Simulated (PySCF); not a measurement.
Ligand exchange on a metal centre used in film growth or etching (Zn CH3-OCH3). Isolated molecules, 0 K electronic values unless said otherwise. One relaxed conformer stands for each flexible species; it need not be the lowest.

The HOMO–LUMO gap from two functionals at the same geometries (PBE-D3(BJ)/def2-SVP), both in PySCF: PBE-D3(BJ)/def2-TZVP and B3LYP-D3(BJ)/def2-TZVP. B3LYP has the VWN-RPA correlation part, as in Gaussian. 

```json
[
 {"species": "0 of 2 CH3 replaced by OCH3 ([Zn(CH3)2])", "PBE-D3(BJ)/def2-TZVP (eV)": "5.50"},
 {"species": "1 of 2 CH3 replaced by OCH3 ([Zn(CH3)(OCH3)])", "PBE-D3(BJ)/def2-TZVP (eV)": "4.50"},
 {"species": "2 of 2 CH3 replaced by OCH3 ([Zn(OCH3)2])", "PBE-D3(BJ)/def2-TZVP (eV)": "3.71"}
]
```

### Question
What does B3LYP-D3(BJ)/def2-TZVP give for each?

### Answer

- 0 of 2 CH3 replaced by OCH3 ([Zn(CH3)2]): 6.85
- 1 of 2 CH3 replaced by OCH3 ([Zn(CH3)(OCH3)]): 6.25
- 2 of 2 CH3 replaced by OCH3 ([Zn(OCH3)2]): 5.58
Over these rows, drawn at random from the members with no instability flagged (it was tested for open shells, ions and some series alone), PBE minus B3LYP-D3(BJ): mean -1.66 eV, from -1.87 eV to -1.35 eV.
